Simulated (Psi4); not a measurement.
The Psi4 input:
```
memory 2 GB

molecule mol {
-1 1
  C     0.018388    1.092612    0.317932
  C     0.043221   -1.098873    0.292968
  C     0.863642    0.014546   -0.417822
  C    -0.646975   -0.002427   -0.430534
  H    -0.115419    1.126840    1.415201
  H    -0.006769    2.101571   -0.114359
  H    -0.089492   -1.161107    1.389138
  H     0.040819   -2.098035   -0.162198
  H    -2.520994   -0.006809   -1.910048
}

set basis def2-sv(p)
set reference uhf
set stability_analysis follow
set scf_type pk

energy('scf')
print_variables()
```

Question: What does this run give for the total energy, nuclear repulsion energy, <S^2>?

Answer: 
The total energy comes out as -153.9516 Eh and the nuclear repulsion energy is 104.4421 Eh. The <S^2> is 0.863, where a pure singlet has 0: one C–H bond is stretched to 2.2 times its length, and the run ends on a broken-symmetry, spin-contaminated UHF solution.

A gas-phase anion may not be bound at this level; its values then depend on the basis.
